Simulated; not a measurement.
The numbers below are computed, except where a source is named.
Species: neutral livermorium. Configuration: [Rn] 5f14 6d10 7s2 7p4 (a chosen configuration; the ground configuration is not known).

Code: a radial shooting solver on a logarithmic mesh with Libxc functionals. Model: scalar-relativistic Kohn-Sham, PBE, spin-polarised, spherical densities, finite nucleus; open shells are filled with parallel spins first (spin-orbit coupling, left out, can overturn this in heavy ions); Fermi nuclear charge, rms radius 6.12 fm (estimated from 0.836 A^(1/3) + 0.57 fm); hard spherical wall at 4 bohr.

Energy parts (eV):
| part | energy |
|---|---|
| total | -1405315.95 |
| kinetic | 1924361.85 |
| electron-nucleus | -3803474.13 |
| Hartree | 493700.47 |
| exchange-correlation | -19904.15 |

Orbitals (lengths in bohr, moments of r in powers of bohr):
\begin{tabular}{lrrrr}
orbital & occ. & eigenvalue (eV) & <r^4> & <1/r> \\ \hline
1s up & 1 & -211988.1 & 4.917e-08 & 206.4 \\
1s down & 1 & -211988.0 & 4.917e-08 & 206.4 \\
2s up & 1 & -43954.72 & 5.822e-06 & 48.67 \\
2s down & 1 & -43954.71 & 5.822e-06 & 48.67 \\
2p up & 3 & -32106.87 & 7.699e-06 & 32.97 \\
2p down & 3 & -32106.85 & 7.699e-06 & 32.97 \\
3s up & 1 & -11886.20 & 0.0002096 & 17.13 \\
3s down & 1 & -11886.18 & 0.0002096 & 17.13 \\
3p up & 3 & -8742.208 & 0.0003326 & 12.93 \\
3p down & 3 & -8742.189 & 0.0003326 & 12.93 \\
3d up & 5 & -6976.941 & 0.0002726 & 11.54 \\
3d down & 5 & -6976.924 & 0.0002726 & 11.54 \\
4s up & 1 & -3459.185 & 0.003889 & 7.454 \\
4s down & 1 & -3459.160 & 0.003889 & 7.454 \\
4p up & 3 & -2443.800 & 0.006664 & 5.903 \\
4p down & 3 & -2443.775 & 0.006664 & 5.903 \\
4d up & 5 & -1773.432 & 0.008140 & 5.256 \\
4d down & 5 & -1773.405 & 0.008140 & 5.256 \\
4f up & 7 & -1170.273 & 0.007225 & 4.881 \\
4f down & 7 & -1170.247 & 0.007225 & 4.881 \\
5s up & 1 & -930.2116 & 0.05464 & 3.544 \\
5s down & 1 & -930.1633 & 0.05464 & 3.544 \\
5p up & 3 & -589.1769 & 0.1038 & 2.843 \\
5p down & 3 & -589.1335 & 0.1038 & 2.843 \\
5d up & 5 & -341.4914 & 0.1736 & 2.435 \\
5d down & 5 & -341.4372 & 0.1735 & 2.435 \\
5f up & 7 & -117.4128 & 0.3614 & 2.019 \\
5f down & 7 & -117.3387 & 0.3611 & 2.019 \\
6s up & 1 & -182.6889 & 0.8609 & 1.649 \\
6s down & 1 & -182.5655 & 0.8611 & 1.649 \\
6p up & 3 & -86.2536 & 2.189 & 1.261 \\
6p down & 3 & -86.1516 & 2.176 & 1.261 \\
6d up & 5 & -18.8810 & 8.125 & 0.9097 \\
6d down & 5 & -18.5295 & 7.790 & 0.9169 \\
6f up & 0 & 21.4718 & 40.83 & 0.5087 \\
6f down & 0 & 22.8122 & 40.11 & 0.5153 \\
7s up & 1 & -14.9954 & 22.24 & 0.6606 \\
7s down & 1 & -13.9660 & 21.60 & 0.6692 \\
7p up & 3 & 3.6212 & 42.33 & 0.5258 \\
7p down & 1 & 5.1268 & 42.11 & 0.5285 \\
7d up & 0 & 22.8539 & 58.88 & 0.5212 \\
7d down & 0 & 24.2641 & 59.40 & 0.5155 \\
\end{tabular}

The highest occupied level is 7p down at 5.127 eV. The density falls to 0.001 e/bohr^3 at r = 3.72 bohr. The spin density at the nucleus is -149.1 e/bohr^3 (1s -6.7, 2s 3.4, 3s 2.1, 4s 0.6, 5s 1.9, 6s 2.1, 7s -152.4). Spin moment in Bohr magnetons: 2.

Cost: the run behind this took 0.45 s of wall time on one thread (processor not recorded).
